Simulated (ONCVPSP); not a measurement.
## Building the ONCV potential for curium (Cm) (PBEsol, scalar-relativistic).

```
Element                 : Cm
Generator               : ONCVPSP 4.0.1
Type                    : optimised norm-conserving Vanderbilt (ONCV)
Functional              : PBEsol
Relativity              : scalar-relativistic
Frozen core             : [Xe] 4f14 5d10
Valence charge          : 18
Reference configuration : 5f7 6s2 6p6 6d1 7s1.5 7p0.5
Partial waves           : 6s+7s: rc 2.40 bohr, ncon 4, nbas 8, qcut 3.9 1/bohr, 2 projectors; 6p+7p: rc 2.85 bohr, ncon 4, nbas 9, qcut 4.6 1/bohr, 2 projectors; 6d: rc 2.90 bohr, ncon 3, nbas 6, qcut 3.8 1/bohr, 2 projectors, debl 0.6 Ha; 5f: rc 1.45 bohr, ncon 3, nbas 7, qcut 12.5 1/bohr, 3 projectors, debl 1.2 Ha
Local potential         : polynomial inside 1.45 bohr (lpopt 3, dvloc0 2 Ha)
Core correction         : none
```

* Cutoffs needed: 56 Ha and 63 Ha (the cutoffs (Ha) at which the residual kinetic energy of the hardest occupied pseudo-wave falls to 1 and 0.1 mHa per electron)
* Ghost test: no bound ghost flagged; GHOST(+) flagged for s at 64.1 eV
* Largest excitation error: -19 meV (all-electron minus pseudo) for 5f7 6s2 6p6 6d2 7s0 7p0, out of 4 test configurations

Cost: the ONCVPSP run behind this took 9.5 s of wall time on one thread (processor not recorded).
